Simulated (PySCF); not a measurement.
IAO charges from PBE0/pcSseg-1 densities (PySCF) at GFN2-xTB geometries, gas phase, one conformer each. Species are given as SMILES. The IAO scheme projects the occupied orbitals on a minimal set of polarised atomic orbitals and counts the electrons in each atom's part of it.

Question: Rank these species by the highest charge on any of their hydrogens, highest value first.
A. `CP1CCP(C)CC1`
B. `C=C[C@@H]1C[P@@+]1(CC)CO`
C. `C1C[C@H](c2cc(C#N)ccc21)F`
D. `C=CCC[C+](C)/C=C/F`
E. `C[P+]1(C)CCC(=O)CC1`

Answer: B (+0.386 e), D (+0.225 e), E (+0.197 e), C (+0.176 e), A (+0.155 e).

Question: Rank these species by the lowest charge on any of their atoms, highest value first.
A. `O=C1CC[P+](C)(CC1)C`
B. `C=C[C@@H]1C[P@@+]1(CC)CO`
C. `C=CCP(C)P(C)C`
D. `c1c(cc2c(c1)CC[C@H]2F)C#N`
E. `CCP1CCPCC1`

Answer: D (-0.325 e), E (-0.436 e), B (-0.540 e), C (-0.608 e), A (-0.642 e).

Question: For each of these, name the hydrogen and the heavy atom of highest charge and the atom of lowest charge, and give the mean charge of the hydrogens: `[CH2:1]=[CH:2][P:3]([CH2:4][CH3:5])[P:6]([CH3:7])[CH3:8]`; `[N:1]#[C:2][c:3]1[cH:4][cH:5][c:6]2[c:7]([cH:8]1)[C@H:9]([F:10])[CH2:11][CH2:12]2`; `[CH2:1]=[CH:2][C@@H:3]1[CH2:4][P@@+:5]1([CH2:6][CH3:7])[CH2:8][OH:9]`; `[CH2:1]=[CH:2][CH2:3][CH2:4][C+:5]([CH3:6])/[CH:7]=[CH:8]/[F:9]`; `[CH3:1][P+:2]1([CH3:3])[CH2:4][CH2:5][C:6](=[O:7])[CH2:8][CH2:9]1`; `[CH3:1][CH2:2][P:3]1[CH2:4][CH2:5][PH:6][CH2:7][CH2:8]1`; `[CH2:1]=[CH:2][CH2:3][P:4]([CH3:5])[P:6]([CH3:7])[CH3:8]`; `[CH3:1][P:2]1[CH2:3][CH2:4][P:5]([CH3:6])[CH2:7][CH2:8]1`.

Answer: 
| SMILES | H of highest charge | its q (e) | heavy atom of highest charge | its q (e) | atom of lowest charge | its q (e) | mean q of all H (e) |
| --- | --- | --- | --- | --- | --- | --- | --- |
| C=CP(CC)P(C)C | H on C8 (methyl hydrogen) | +0.159 | P6 (three-coordinate phosphorus) | +0.316 | C7 or C8 (sp3 carbon bound to phosphorus) | -0.607 | +0.147 |
| N#Cc1ccc2c(c1)[C@H](F)CC2 | H on C8 (aromatic hydrogen) | +0.176 | C9 (sp3 C–F carbon) | +0.174 | F10 (alkyl fluorine) | -0.325 | +0.158 |
| C=C[C@@H]1C[P@@+]1(CC)CO | H on O9 (hydroxyl hydrogen) | +0.386 | P5 (phosphonium phosphorus) | +1.030 | O9 (alcohol oxygen) | -0.540 | +0.192 |
| C=CCC[C+](C)/C=C/F | H on C6 (methyl hydrogen) | +0.225 | C8 (carbon bonded to C, F and H) | +0.325 | C6 (methyl carbon) | -0.438 | +0.180 |
| C[P+]1(C)CCC(=O)CC1 | H on C3 or H on C1 (methyl hydrogen) | +0.197 | P2 (phosphonium phosphorus) | +1.204 | C3 or C1 (sp3 carbon bound to phosphorus) | -0.642 | +0.187 |
| CCP1CCPCC1 | H on C5 or H on C7 (methylene hydrogen) | +0.149 | P3 (phosphine phosphorus) | +0.467 | C4 or C8 (sp3 carbon bound to phosphorus) | -0.436 | +0.128 |
| C=CCP(C)P(C)C | H on C5 (methyl hydrogen) | +0.162 | P6 (three-coordinate phosphorus) | +0.311 | C5, C7 or C8 (sp3 carbon bound to phosphorus) | -0.608 | +0.150 |
| CP1CCP(C)CC1 | H on C1 or H on C6 (methyl hydrogen) | +0.155 | P2 or P5 (phosphine phosphorus) | +0.482 | C1 or C6 (sp3 carbon bound to phosphorus) | -0.610 | +0.143 |

'Or' marks atoms within 0.002 e of each other.

Time and hardware: 8 timed runs behind this (PBE0/pcSseg-1 NMR shielding; inputs of 20 to 23 atoms) took 23 s to 1.9 min of wall time each (median 58 s), on one thread of Arm Neoverse V1 or Arm Neoverse V2 (where recorded). Some hosts were shared with other jobs.
